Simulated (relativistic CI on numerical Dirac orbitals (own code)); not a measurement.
## Calculated levels, Cf²⁸⁺

Computed by Dirac-Coulomb-Breit CI, KLI orbitals optimised for each configuration, a model potential for QED, unscaled Slater integrals (own radial code, finite nucleus).

Configurations in the expansion (outside the closed core [Kr] 4d10 4f14): 5s²5p⁶5d², 5s²5p⁶5d5f, 5s²5p⁵5d³, 5s²5p⁶5d6s, 5s²5p⁶5d5g, 5s5p⁶5d³, 5s²5p⁵5d²5f, 5s²5p⁶5d6p, 5s²5p⁶5f6s, 5s²5p⁵5d²5g, 5s5p⁶5d²5f, 5s²5p⁶6s6p, 5s²5p⁶5d6d, 5s²5p⁵5d²6s, 5s²5p⁶5f5g, 5s5p⁶5d²5g, 5s²5p⁶5d6f, 5s²5p⁶5d7s, 5s²5p⁶5g6p, 5s²5p⁵5d²6p, 5s²5p⁶5f², 5s²5p⁵5f³, 5s²5p⁶6s², 5s²5p⁵5f6s², 5s²5p⁶5g², 5s²5p⁵5f5g², 5p⁶5d⁴, 5p⁵5d⁵, 5p⁵5d⁴5f, 5s²5p⁶5f6p, 5s²5p⁵5f²6p, 5s²5p⁶5g6s, 5s²5p⁵5f5g6s, 5s²5p⁶6p², 5s²5p⁵5f6p². Double excitations out of closed p, d and f shells are left out; levels of such configurations are missing from the list, as are those of other unlisted configurations, and high levels can miss mixing partners. These lack a partner that the ground configuration has and come out too high: 5s²5p⁵5d²5g, 5s5p⁶5d²5f, 5s²5p⁵5d²6s, 5s5p⁶5d²5g, 5s²5p⁵5d²6p.

The lowest level is 5s²5p⁶5d² ³F2, with 73 % of that term; Hund's rules for 5s²5p⁶5d² give ³F with J = 2, in agreement.

| No. | Configuration | Term | J | E (eV) | % | Next component (%) | Landé g |
| --- | --- | --- | --- | --- | --- | --- | --- |
| 1 | 5s²5p⁶5d² | ³F | 2 | 0.000 | 73 | 23 ¹D | 0.766 |
| 2 | 5s²5p⁶5d² | ³P | 0 | 5.730 | 71 | 28 ¹S |  |
| 3 | 5s²5p⁶5d² | ³F | 3 | 16.137 | 99 | 1 5s²5p⁵5d²5f ³F | 1.081 |
| 4 | 5s²5p⁶5d² | ³P | 2 | 18.734 | 49 | 30 ¹D | 1.178 |
| 5 | 5s²5p⁶5d² | ³P | 1 | 19.614 | 99 | 1 5s²5p⁵5d²5f ³P | 1.499 |
| 6 | 5s²5p⁶5d² | ¹G | 4 | 19.673 | 68 | 31 ³F | 1.075 |
| 7 | 5s²5p⁶5d² | ³F | 4 | 34.430 | 68 | 31 ¹G | 1.170 |
| 8 | 5s²5p⁶5d² | ¹D | 2 | 36.397 | 47 | 47 ³P | 1.215 |
| 9 | 5s²5p⁶5d² | ¹S | 0 | 43.039 | 71 | 28 ³P |  |
| 10 | 5p⁵5d³(2D) | ³D° | 2 | 119.442 | 27 | 21 ⁵F° | 1.113 |
| 11 | 5p⁵5d³(4F) | ⁵D° | 1 | 120.691 | 31 | 20 ⁵F° | 1.005 |
| 12 | 5p⁵5d³(4F) | ⁵D° | 0 | 121.816 | 55 | 40 ³P° |  |
| 13 | 5p⁵5d³(2D) | ³F° | 3 | 122.971 | 24 | 17 ³G° | 1.071 |
| 14 | 5p⁵5d³(4F) | ⁵F° | 3 | 132.722 | 36 | 28 ⁵D° | 1.302 |
| 15 | 5p⁵5d³(4P) | ⁵S° | 2 | 134.252 | 32 | 21 ³P° | 1.615 |
| 16 | 5p⁵5d³(4F) | ⁵G° | 4 | 134.542 | 31 | 27 ⁵F° | 1.211 |
| 17 | 5p⁵5d³(2G) | ³F° | 2 | 135.963 | 40 | 36 ⁵D° | 1.047 |
| 18 | 5p⁵5d³(4F) | ⁵D° | 1 | 136.527 | 40 | 36 ³D° | 0.963 |
| 19 | 5p⁵5d³(2F) | ³G° | 5 | 137.062 | 30 | 29 ³H° | 1.169 |
| 20 | 5p⁵5d³(2H) | ³G° | 3 | 137.397 | 44 | 28 ³F° | 1.012 |
| 21 | 5p⁵5d³(4P) | ³P° | 0 | 137.460 | 42 | 33 ⁵D° |  |
| 22 | 5p⁵5d³(2G) | ³F° | 4 | 137.518 | 32 | 17 ¹G° | 1.124 |
| 23 | 5p⁵5d³(2G) | ³H° | 6 | 137.858 | 44 | 23 ³I° | 1.129 |
| 24 | 5p⁵5d³(4F) | ³G° | 4 | 139.846 | 31 | 20 ³F° | 1.106 |
| 25 | 5p⁵5d³(4P) | ³D° | 2 | 140.268 | 32 | 25 ¹D° | 1.202 |
| 26 | 5p⁵5d³(2P) | ³S° | 1 | 140.293 | 34 | 27 ³P° | 1.634 |
| 27 | 5p⁵5d³(4F) | ³G° | 3 | 140.485 | 25 | 20 ⁵D° | 1.168 |
| 28 | 5p⁵5d³(2G) | ³G° | 5 | 142.845 | 32 | 28 ¹H° | 1.088 |
| 29 | 5p⁵5d³(4P) | ⁵D° | 4 | 144.334 | 29 | 28 ³F° | 1.222 |
| 30 | 5p⁵5d³(2D) | ³P° | 2 | 145.579 | 35 | 20 ³D° | 1.278 |
| 31 | 5p⁵5d³(2H) | ³G° | 3 | 145.867 | 54 | 15 ¹F° | 0.849 |
| 32 | 5p⁵5d³(2D) | ³D° | 3 | 148.705 | 39 | 18 ⁵P° | 1.244 |
| 33 | 5p⁵5d³(2G) | ³F° | 2 | 149.427 | 40 | 17 ¹D° | 0.830 |
| 34 | 5s²5p⁵5d³ | ³G° | 4 | 149.841 | 25 | 24 ⁵F° | 1.236 |
| 35 | 5p⁵5d³(2D) | ³D° | 2 | 151.144 | 32 | 23 ³F° | 1.263 |
| 36 | 5p⁵5d³(4F) | ⁵G° | 5 | 151.484 | 35 | 25 ⁵F° | 1.215 |
| 37 | 5p⁵5d³(4P) | ³D° | 1 | 152.152 | 29 | 25 ³P° | 0.843 |
| 38 | 5p⁵5d³(4F) | ⁵G° | 6 | 152.850 | 52 | 26 ³I° | 1.188 |
| 39 | 5s²5p⁵5d³ | ³G° | 3 | 154.011 | 21 | 21 ⁵D° | 1.173 |
| 40 | 5p⁵5d³(2P) | ³P° | 1 | 154.058 | 35 | 28 ³D° | 1.133 |
| 41 | 5p⁵5d³(2P) | ³D° | 2 | 154.077 | 33 | 14 ³P° | 1.283 |
| 42 | 5p⁵5d³(4F) | ³G° | 4 | 154.759 | 32 | 26 ³F° | 1.161 |
| 43 | 5p⁵5d³(2D) | ³P° | 1 | 154.819 | 40 | 21 ³D° | 1.157 |
| 44 | 5p⁵5d³(4F) | ³G° | 5 | 155.006 | 35 | 33 ³H° | 1.157 |
| 45 | 5p⁵5d³(2H) | ³I° | 7 | 155.037 | 100 |  | 1.140 |
| 46 | 5p⁵5d³(2D) | ³D° | 3 | 155.557 | 51 | 16 ³F° | 1.262 |
| 47 | 5p⁵5d³(2D) | ³F° | 4 | 155.999 | 43 | 28 ³G° | 1.135 |
| 48 | 5p⁵5d³(2F) | ³G° | 5 | 157.323 | 60 | 16 ¹H° | 1.138 |
| 49 | 5p⁵5d³(2F) | ³F° | 3 | 157.509 | 39 | 30 ³D° | 1.249 |
| 50 | 5p⁵5d³(2F) | ¹G° | 4 | 158.226 | 39 | 22 ³F° | 1.154 |
| 51 | 5p⁵5d³(2H) | ³H° | 6 | 158.789 | 68 | 26 ¹I° | 1.114 |
| 52 | 5p⁵5d³(4P) | ³D° | 1 | 158.974 | 59 | 14 ¹P° | 0.815 |
| 53 | 5p⁵5d³(2D) | ³P° | 0 | 159.063 | 79 | 16 ⁵D° |  |
| 54 | 5p⁵5d³(2F) | ¹D° | 2 | 160.214 | 42 | 36 ³F° | 0.989 |
| 55 | 5p⁵5d³(4F) | ³G° | 3 | 162.322 | 24 | 19 ³F° | 1.151 |
| 56 | 5p⁵5d³(2H) | ³G° | 4 | 162.331 | 32 | 27 ³F° | 1.079 |
| 57 | 5s²5p⁶5d5f | ³H° | 4 | 164.019 | 36 | 24 5s²5p⁵5d³ ³F° | 1.000 |
| 58 | 5p⁵5d³(2D) | ³P° | 2 | 164.204 | 23 | 22 ¹D° | 1.267 |
| 59 | 5p⁵5d³(2H) | ³G° | 5 | 164.841 | 39 | 35 ¹H° | 1.086 |
| 60 | 5p⁵5d³(2D) | ³P° | 1 | 165.002 | 43 | 28 ³D° | 1.185 |
| 61 | 5p⁵5d³(2D) | ³F° | 3 | 166.432 | 36 | 26 ¹F° | 1.096 |
| 62 | 5p⁵5d³(2F) | ³D° | 2 | 167.011 | 39 | 16 ³F° | 1.085 |
| 63 | 5p⁵5d³(2G) | ³F° | 3 | 167.751 | 27 | 21 ¹F° | 1.065 |
| 64 | 5p⁵5d³(2D) | ³D° | 2 | 167.964 | 40 | 18 ¹D° | 1.075 |
| 65 | 5p⁵5d³(2D) | ³P° | 1 | 168.506 | 38 | 27 ³D° | 1.125 |
| 66 | 5p⁵5d³(2D) | ³P° | 0 | 169.632 | 64 | 19 5s²5p⁶5d5f ³P° |  |
| 67 | 5p⁵5d³(2G) | ³H° | 6 | 169.704 | 51 | 32 ⁵G° | 1.194 |
| 68 | 5p⁵5d³(4P) | ³D° | 2 | 170.118 | 32 | 13 5s²5p⁶5d5f ¹D° | 1.090 |
| 69 | 5s²5p⁶5d5f | ³H° | 4 | 170.264 | 45 | 12 5s²5p⁵5d³ ³F° | 0.984 |
| 70 | 5p⁵5d³(2G) | ³G° | 5 | 171.814 | 43 | 18 ⁵F° | 1.164 |

Energies count from the lowest computed level; ° marks odd parity. Percentages are summed over parent terms; the parents shown are those of the largest component, closed shells are left out there.

The mean weight of the leading LS term, summed over parents, in these 70 levels is 44 %, and that of the leading jj configuration (from the same eigenvectors) 88 %, so jj coupling describes them better and the LS labels are nominal.

At this charge energies of transitions that change n are usually good to better than 1 %, and those within a shell (Δn = 0) to a few per cent. Terms inside the open d or f shell come out 10 to 20 % too wide with unscaled integrals.

LS names give the leading component of a level, which can be under half, so a name can repeat, a term be missing and a line seem to break the LS rules.

Time and hardware: the calculation behind this took 12 s on one thread of Arm Neoverse V1. The host was shared, so the time is rough.
